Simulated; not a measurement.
Cl3OSi, charge -1, singlet, at a GFN2-xTB geometry (a state made from the parent by changing its charge) (a gas-phase anion, which may not be bound at this level); PBE/def2-SVP.

Here is a job for the program.
Input:
```yaml
crystal:
  periodic: [false, false, false]
  atoms:
    - {symbol: O, position_ang: [0.04498458, -0.00987836, 1.97627383]}
    - {symbol: Si, position_ang: [0.01041740, -0.00228760, 0.45765975]}
    - {symbol: Cl, position_ang: [1.76168184, -0.61555035, -0.47904920]}
    - {symbol: Cl, position_ang: [-0.36070435, 1.84572936, -0.41843612]}
    - {symbol: Cl, position_ang: [-1.43072573, -1.22364646, -0.40942215]}
basis:
  gaussian:
    orbitals: def2-SVP
hamiltonian:
  xc: pbe
total_charge: -1
```

Output, abridged:

```
Functional definition: PBE
924 factors; their error is unknown
mean field evaluation 1: about -47456.6666 eV, gradient 5.2e1 eV
mean field evaluation 2: about -47345.1711 eV, gradient 2.1e2 eV
mean field evaluation 4: about -47461.7458 eV, gradient 9.6e0 eV
mean field evaluation 8: about -47461.9852 eV, gradient 5.5e-2 eV
mean field evaluation 16: about -47461.9187 eV, gradient 3.3e-5 eV
mean field -47461.91872163 eV, -1744.1933421761 hartree, gradient 3.3e-5 eV, S^2 0.000000; 0 other end points of the search recorded, 0 dependent functions left out
reference -47461.91874711 eV, -1744.1933431122 hartree; 37, 37 occupied and 49, 49 virtual orbitals, 924 factors
Total energy: -47461.91874711 eV, -1744.1933431122 hartree
```
